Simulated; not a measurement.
`CCC#CCCCC` + CH₃NH₂ → `CCCCNC` + `C#CCC`  (substitution at a C–C bond)

Gas-phase electronic energies from the program, PBE0-D4/def2-TZVP geometries. CBS: MP2 limit from def2 TZ/QZ plus the TZ coupled-cluster correction, frozen cores. Functionals use def2-TZVPP. B3LYP here is the variant with VWN-RPA as its local correlation; programs differ in this. One conformer a species, not always the lowest.

```tsv
level	ΔE (kJ/mol)	difference from CCSD(T)/CBS
PBE-D4	44.0	3.2
r2SCAN-D4	42.8	2.0
PBE0-D4	45.0	4.2
B3LYP-D4	41.5	0.7
ωB97X-V	39.4	-1.4
ωB97M-V	39.3	-1.5
B2PLYP	42.7	1.9
PBE	45.7	4.9
r2SCAN	42.8	2.0
PBE0	46.2	5.4
B3LYP	44.2	3.4
HF/def2-TZVPP	43.1	2.3
MP2/def2-TZVPP	43.1	2.3
SCS-MP2/def2-TZVPP	41.7	0.9
CCSD/def2-TZVPP	39.2	-1.6
CCSD(T)/def2-TZVPP	38.7	-2.1
HF/def2-QZVPP	43.5	2.7
MP2/def2-QZVPP	44.5	3.7
SCS-MP2/def2-QZVPP	43.0	2.2
HF/CBS(def2)	43.6	2.8
MP2/CBS(def2)	45.2	4.4
CCSD/CBS(def2)	41.3	0.5
CCSD(T)/CBS	40.8	0
```

Largest T1 diagnostic among the species: 0.011.

CCSD(T)/CBS has its own doubt, a few kJ/mol and more with outer-core shells, so smaller differences from it don't rank the levels.

Wall-clock times of runs on species here: PBE0-D4/def2-TZVP vibrational analysis (2 runs), 25 to 62 s each. They ran on 2 to 4 threads of Arm Neoverse V1 (where recorded). Some shared hosts; development build.
